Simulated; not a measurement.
Problem. Excited configurations of the lawrencium ion Lr+: one electron is placed in a higher orbital outside [Rn] 5f14 7s1. The ground configuration is [Rn] 5f14 7s2. Calculated with a radial shooting solver on a logarithmic mesh with Libxc functionals: scalar-relativistic Kohn-Sham, r2SCAN, spin-polarised, spherical densities, finite nucleus; open shells are filled with parallel spins first (spin-orbit coupling, left out, can overturn this in heavy ions); meta-GGA in the generalised Kohn-Sham scheme; Fermi nuclear charge, rms radius 5.95 fm (estimated from 0.836 A^(1/3) + 0.57 fm). Excitation = E - E(ground); binding = E(ion) - E, where the ion is the core of charge +2; n* = 2/sqrt(2 binding) in atomic units, and the quantum defect is n - n*.

| outer orbital | excitation (eV) | binding (eV) | n* | quantum defect | eigenvalue (eV) | <r> (bohr) |
|---|---|---|---|---|---|---|
| 6d | 2.660 | 11.559 | 2.170 | 3.830 | -7.757 | 2.721 |
| 6f | 10.717 | 3.502 | 3.942 | 2.058 | -2.477 | 8.342 |
| 7p | 4.687 | 9.532 | 2.389 | 4.611 | -7.356 | 4.233 |
| 7d | 9.466 | 4.753 | 3.384 | 3.616 | -3.585 | 7.297 |

Estimate the row for 7f.

Solution. excitation (eV) 11.895; binding (eV) 2.325; n* 4.839; quantum defect 2.161; eigenvalue (eV) -1.788; <r> (bohr) 14.60. The Delta-SCF ionisation energy is 14.219 eV (NIST Atomic Spectra Database: 14.54 eV, theoretical). Self-interaction in the functional shifts the binding energies and quantum defects, so they are the method's values and not measured ones.

Timing: 7 timed runs behind this needed 0.42 to 0.48 s of wall time each (median 0.46 s), on one thread (processor not recorded).
